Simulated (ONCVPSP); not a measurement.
**Configuration tests for Cf (Z = 98) (ONCV)**

* Element: Cf (Z = 98)
* Generator: ONCVPSP 4.0.1
* Type: optimised norm-conserving Vanderbilt (ONCV)
* Functional: PW91
* Relativity: scalar-relativistic
* Frozen core: [Xe] 4f14 5d10 5f9
* Valence charge: 11
* Reference configuration: 6s2 6p6 6d1 7s1.5 7p0.5
* Partial waves: 6s+7s: rc 2.05 bohr, ncon 4, nbas 8, qcut 5.6 1/bohr, 2 projectors; 6p+7p: rc 2.50 bohr, ncon 3, nbas 7, qcut 6.8 1/bohr, 3 projectors, debl 2.4 Ha; 6d: rc 2.60 bohr, ncon 3, nbas 6, qcut 3.8 1/bohr, 2 projectors, debl 3.8 Ha
* Local potential: polynomial inside 1.85 bohr (lpopt 5, dvloc0 2 Ha)
* Core correction: polynomial model core, fcfact 0.7

Energies are relative to the spin-unpolarised reference configuration 6s2 6p6 6d1 7s1.5 7p0.5; without spin polarisation the order of configurations can differ from experiment.

```
valence configuration  charge  ΔE all-electron (eV)  error AE − PS (meV)
  6s2 6p6 6d1 7s0 7p0      +2                18.818                  -54
  6s2 6p6 6d0 7s2 7p1       0                -0.653                  -15
```

(1) What are ΔE and the potential's error for 6s2 6p6 6d1 7s2 7p0?

(2) What are ΔE and the potential's error for 6s2 6p6 6d1 7s1 7p0?

Levels in the configuration 6s2 6p6 6d1 7s2 7p0:

| level | all-electron (eV) | pseudo (eV) |
| --- | --- | --- |
| 6s | -60.185 | -60.143 |
| 6p | -27.150 | -27.127 |
| 6d | -1.857 | -1.852 |
| 7s | -4.740 | -4.736 |

Answers

(1) ΔE = -1.842 eV all-electron; the error (AE − PS) is +0.1 meV.

(2) ΔE = 5.576 eV all-electron; the error (AE − PS) is -7.2 meV.

Run time: the ONCVPSP run behind this took 5.5 s of wall time on one thread (processor not recorded).
